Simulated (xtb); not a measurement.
The xtb input:
```
$ xtb coord --gfn 2 --chrg 1 --json

# file coord
$coord
      0.0063143498       0.0023720409      -2.3386426598  c
     -0.0007581203      -0.0002848006       0.2807816870  c
     -0.0066172540      -0.0024858402       2.4508344904  n
      0.0158729625       1.9466488707      -3.0491053597  h
      1.6875825557      -0.9752991425      -3.0475554252  h
     -1.6787415854      -0.9620657117      -3.0566310806  h
     -0.0117304749      -0.0044066712       4.3446162696  h
$end
```

### Question
Estimate the total energy that GFN2-xTB (xtb) returns for this input.

### Answer
-8.745654 Ha

### Question
What HOMO-LUMO gap does GFN2-xTB give?

### Answer
6.11 eV

### Question
Estimate the partial charges in atom order that GFN2-xTB returns for this input.

### Answer
C1 -0.14, C2 0.22, N3 0.00, H4 0.20, H5 0.20, H6 0.20, H7 0.33
